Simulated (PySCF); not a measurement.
Ionisation energy of Fm⁵⁶⁺ by level of theory

Fm⁵⁶⁺ [Kr] 4d8 (3F) → Fm⁵⁷⁺ [Kr] 4d7 (4F), as a difference of total energies. All numbers are calculated (PySCF 2.14, the spin-free X2C one-electron Hamiltonian (Gaussian nucleus), in an even-tempered Gaussian basis (18 s from 8.3 bohr⁻², ratio 2.5; 14 p from 11 bohr⁻², ratio 2.5; 8 d from 11 bohr⁻², ratio 2.5; 4 f from 50 bohr⁻², ratio 2.7; 3 g from 75 bohr⁻², ratio 2.7)). The calculations carry no spin-orbit coupling.

```csv
method,ionisation energy (eV)
UHF,3595.7
MN15,3598.7
PW91,3598.1
```

Spin-orbit coupling is strong in these open shells (close to jj coupling). The scalar numbers leave it out and a first-order estimate fails, so it can dominate the gap to the real levels.

Breit and QED terms and the two-electron picture change are absent.

For comparison: 3561 ± 5 eV (theoretical estimate listed by NIST; NIST Atomic Spectra Database, ionization energies).
